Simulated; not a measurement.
Two isomers of C4H3F3: A = `FC1=CCC1(F)F`, B = `FC1C=CC1(F)F`.

Isolated molecules relaxed with PBE0-D4/def2-TZVP; ΔE leaves out vibrations. CBS: MP2 limit from def2 TZ/QZ plus the TZ coupled-cluster correction, frozen cores. DFT in def2-TZVPP. B3LYP here is the variant with VWN-RPA as its local correlation; programs differ in this.

A:

Z-matrix (Å, degrees):
```
C
C 1 1.546
C 1 1.521 2 85.8
H 1 1.091 2 113.4 3 116.4
H 1 1.091 2 113.4 3 -116.4
F 2 1.350 1 115.5 3 117.3
F 2 1.350 1 115.5 3 -117.4
C 2 1.499 1 85.9 3 -0.0
H 3 1.080 1 132.3 2 -180.0
F 8 1.313 2 130.2 1 -180.0
```

B:

Z-matrix (Å, degrees):
```
C
C 1 1.505
F 1 1.366 2 116.2
C 1 1.556 2 84.7 3 -115.5
H 1 1.093 2 116.7 3 130.1
C 2 1.335 1 95.2 3 118.5
H 2 1.082 1 131.2 3 -63.7
F 4 1.353 1 115.6 2 -120.4
F 4 1.345 1 114.3 2 114.8
H 6 1.082 2 134.7 1 174.8
```

Task: Which isomer does CCSD(T)/CBS put lower? Give the gap. (Estimate.)

Result: the program gave: B, by 0.2 kJ/mol. So small a gap doesn't settle the order.

Task: Give E(B) − E(A) in kJ/mol with CCSD/def2-TZVPP, B3LYP-D4, HF/def2-TZVPP, PBE-D4, r2SCAN-D4, ωB97M-V, B3LYP. (Estimate.)

Result: Computed: CCSD/def2-TZVPP 0.8, B3LYP-D4 2.2, HF/def2-TZVPP -4.5, PBE-D4 8.0, r2SCAN-D4 5.2, ωB97M-V 1.3, B3LYP 2.4. The order is the other way round with CCSD/def2-TZVPP, B3LYP-D4, PBE-D4, r2SCAN-D4, ωB97M-V, B3LYP.

Task: Does the order hold for the free energy at 298.15 K (harmonic terms from PBE0-D4)? (An estimate is asked.)

Result: the program gave: Too close to call: G(B) − G(A) = -0.7 kJ/mol.

Largest T1 diagnostic: 0.012.

At CCSD(T), def2-SVP lies +4.0 kJ/mol from the extrapolated value and def2-TZVPP +1.9 kJ/mol. From BLYP to BHLYP (50 % exact exchange), in def2-TZVPP and without D4, E(B) − E(A) moves by −4.0 kJ/mol.

Wall times of runs on species here (10 atoms): PBE-D4/def2-TZVPP single point (2 runs), 1.5 to 2.6 s each; B3LYP-D4/def2-TZVPP single point (2 runs), 2.6 to 4.8 s each; B97M-V/def2-TZVPP single point (2 runs), 4.2 to 10 s each; wB97M-V/def2-TZVPP single point (2 runs), 6 to 12 s each; PBE0-D4/def2-TZVP relaxation (2 runs), 15 to 25 s each; CCSD(T)/def2-TZVPP single point (2 runs), 69 s to 5.6 min each. They ran on 4 threads of Arm Neoverse V1 or Intel Xeon 6975P-C. The hosts were shared, and the program was a development build.
